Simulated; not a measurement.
System: InHF₂, charge 0, singlet. InHF2 (SMILES [F][InH][F]).
B3LYP-D3(BJ)/def2-TZVP minimum from the program:
```
In
F 1 1.9484
F 1 1.9484 2 106.84
H 1 1.6859 2 126.58 3 -180.00
```
Charge 0, spin multiplicity 1.

Property: atomisation energy (electronic, to ground-state atoms), in kJ/mol. UHF or UKS for unpaired electrons; spin-orbit terms are left out. Cores are frozen in correlated methods (noble-gas shells, and filled d and f shells in the p block). Past Kr the def2 sets carry scalar-relativistic core potentials. CBS(X,Y): correlation extrapolated as X^-3, Hartree-Fock from the larger set. A bracket is a step between two methods taken in the basis named. For partners of very few electrons the exact lower level stands in for a higher one. Spin-orbit terms, left out, reach several kcal/mol for Br and I, and more for heavier atoms.

CCSD(T)/CBS(def2-TZVPP,def2-QZVPP) + [CCSDT(Q) - CCSD(T)]/def2-TZVPP gives 1130.4 kJ/mol.

### Question
What does PBE/def2-TZVPD give here, and how do the other levels compare?

### Answer
PBE gives 1104.9 kJ/mol, 25.5 kJ/mol below it. Differences of the others: B3LYP/def2-TZVPD -72.7; PBE0/def2-TZVPD -76.3; CCSD(T)/CBS(def2-TZVPP,def2-QZVPP) -0.7 kJ/mol.
